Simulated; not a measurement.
CaF2, charge +1, doublet, at a GFN2-xTB geometry of the parent state (such geometries of metal compounds can be far from the true shape) (a state made from the parent by changing its charge; the spin is typed, not shown lowest).

The input:
Input:
```yaml
crystal:
  periodic: [false, false, false]
  atoms:
    - {symbol: Ca, position_ang: [0.00000000, 0.00000000, 0.00000000]}
    - {symbol: F, position_ang: [0.00000000, 0.00000000, 1.88609121]}
    - {symbol: F, position_ang: [-0.00000000, -0.00000000, -1.88609121]}
basis:
  gaussian:
    orbitals: def2-SVP
hamiltonian:
  xc: pbe0
total_charge: 1
magnetization: {spin_polarized: false, initial_magnetization: 1}
```

Q: Give the total energy at the level PBE0/def2-SVP run with an electronic-structure code.

A: -876.3898 Eh

Q: What is the computed number of basis functions (PBE0/def2-SVP)?

A: 52
